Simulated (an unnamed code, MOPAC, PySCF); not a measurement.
Ligands exchanged one at a time, B Cl-CH3. All species are isolated molecules in the gas phase. Strings in code marks are SMILES.

Quantity: vertical ionisation energy (energy after one electron is removed minus that of the parent at the parent's geometry), in eV.

Level 1: frozen-core MP2/cc-pVTZ // PBE0-D4/def2-TZVP (unnamed code)
Level 2: minus the HOMO energy of HF/STO-3G // PBE0-D4/def2-TZVP (PySCF)
Level 3: minus the HOMO energy of PM6 // PBE0-D4/def2-TZVP (MOPAC)
Level 4: minus the HOMO energy of PM7 // PBE0-D4/def2-TZVP (MOPAC)

```json
[
 {"species": "`CB(C)Cl`", "level 1": "11.12", "level 2": "10.02", "level 3": "10.41", "level 4": "10.57"},
 {"species": "`CB(Cl)Cl`", "level 1": "11.78", "level 2": "11.00", "level 3": "11.05", "level 4": "11.15"}
]
```
